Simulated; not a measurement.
Which isomer of CH3AlF2 gives these data?

These gas-phase data were calculated for one isomer of CH3AlF2 at PBE0-D3(BJ)/def2-SVP (harmonic, unscaled wavenumbers; equilibrium rotational constants with average atomic masses):

| Property | Result |
| --- | --- |
| rotational constants | 11.47, 3.385, 2.656 GHz |
| all wavenumbers above 1500 cm⁻¹ | 3059, 3010, 1977 |

Candidates:

(1) `[CH3][Al]([F])[F]`, a singlet
(2) `F[CH2][AlH][F]`, a singlet

**Question.** Which structure fits?

**Answer.** Candidate (2). The band at 1977 cm⁻¹ lies where the Al–H stretch is expected; (1) has no mode between 1700 and 2050 cm⁻¹.

The same quantities for all candidates:

```
     rotational constants (GHz)  wavenumbers above 1500 cm⁻¹  E above the lowest, PBE0-D3(BJ)/def2-SVP (kcal/mol)
(1)         6.481, 5.489, 3.028             3178, 3157, 3059                                                  0.0
(2)         11.47, 3.385, 2.656             3059, 3010, 1977                                                 71.3
```

Harmonic stretches to hydrogen usually lie a few per cent above observed fundamentals. Each candidate is one conformer. Programs: an electronic-structure code.

Cost: 4 timed runs behind this (inputs of 7 atoms) needed 11 to 64 s of wall time each, on one thread of Arm Neoverse V1. Launch command: `dft run input.yaml --threads 1 --pin off --max-ram 2610MiB --events-out events.jsonl --progress --plain --runs-dir runs`. The hosts were shared, and the program was a development build.
